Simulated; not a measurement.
Reactions of `[CH3][SnH2][SiH2]N`.

Program: an electronic-structure code. Geometries: PBE0-D4/def2-TZVP. ΔE: electronic, gas phase. CCSD(T)/CBS is the MP2 limit (def2-TZVPP, def2-QZVPP) plus CCSD(T) − MP2 in def2-TZVPP, frozen cores. This one scheme is used for every species. DFT in def2-TZVPP. def2 core potentials past Kr. For Sn outer-core shells are correlated without core-valence functions, which leaves a few kJ/mol of doubt a bond. Each species was taken in one conformer, which may not be the lowest.

```csv
reaction,PBE-D4 (kJ/mol),CCSD/CBS(def2) (kJ/mol),CCSD(T)/CBS(def2) (kJ/mol)
`[CH3][SnH2][SiH2]N` + `N[SiH](N)O` → `N[SiH2]N[SiH](N)O` + `[CH3][SnH3]`,-54,-61,-62
`[CH3][SnH2][SiH2]N` + `C=NC#N` → `[CH3][SnH2][C]#N` + `C=N[SiH2]N`,-69,-117,-114
`[CH3][SnH2][SiH2]N` + acetaldehyde → `[CH3][SnH2][CH]=O` + `C[SiH2]N`,39,34,33
`[CH3][SnH2][SiH2]N` + `COCF` → `COC(C)F` + `N[SiH2][SnH3]`,-3,-2,0
`[CH3][SnH2][SiH2]N` + `C=CCCl` → `[CH3][SnH2][CH2]Cl` + `C=C[SiH2]N`,23,8,8
```

Largest T1 diagnostic: 0.016, for `C=NC#N`.

Wall-clock times of runs on species here: PBE0-D4/def2-TZVP vibrational analysis (12 runs), 21 s to 5.3 min each. They ran on 2 to 4 threads of various Arm Neoverse and Intel Xeon processors (where recorded). Some shared hosts; development build.
